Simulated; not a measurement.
Results of a calculation; reference values are marked as such.
Problem. The table gives one normalised radial function P(r) = r R(r) (large component) of Rn in [Rn] (r in bohr). Level of theory: Dirac Kohn-Sham, LDA (Slater exchange, VWN5 correlation), spin-unpolarised, spherical densities, finite nucleus; Fermi nuclear charge, rms radius 5.6915 fm (a radial shooting solver on a logarithmic mesh with Libxc functionals).

r,P
0.0007894,0.0000
0.00107,0.0001
0.00145,0.0001
0.001965,0.0002
0.002663,0.0004
0.003638,0.0008
0.004931,0.0016
0.006683,0.0033
0.009057,0.0069
0.01227,0.0143
0.01664,0.0290
0.02255,0.0570
0.03056,0.1068
0.04141,0.1859
0.05612,0.2909
0.07667,0.3898
0.1039,0.3948
0.1408,0.2093
0.1909,-0.1727
0.2587,-0.5356
0.3506,-0.5201
0.4751,0.0112
0.6439,0.7288
0.8727,1.1072
1.183,0.9570
1.603,0.5452
2.19,0.2010
2.968,0.0481
4.022,0.0066
5.451,0.0004
7.387,0.0000

Which n and l does it have? It may be an empty orbital.

Solution. n = 5, l = 2: the number of nodes gives n - l - 1 = 2, the rise at small r points to l (for j = l - 1/2 the large component starts outside the nucleus as r^gamma with gamma = sqrt(l^2 - (Z/c)^2) = 1.90 and the r^(l+1) term takes over further out; the orbital of l - 1 with the same j starts with the same power, but with a larger coefficient, and does not steepen), and the extent must fit the shell. The curve is that of 5d3/2; the two j differ most near the nucleus, where j = l - 1/2 has the larger amplitude, and in heavy atoms j = l - 1/2 is also the more compact. 5d3/2: eigenvalue -48.740 eV, 2 radial nodes at r = 0.168, 0.473 bohr, <r> = 1.06 bohr, 90 % of the charge inside 1.57 bohr.

The calculation behind this took 0.18 s on one thread (processor not recorded).
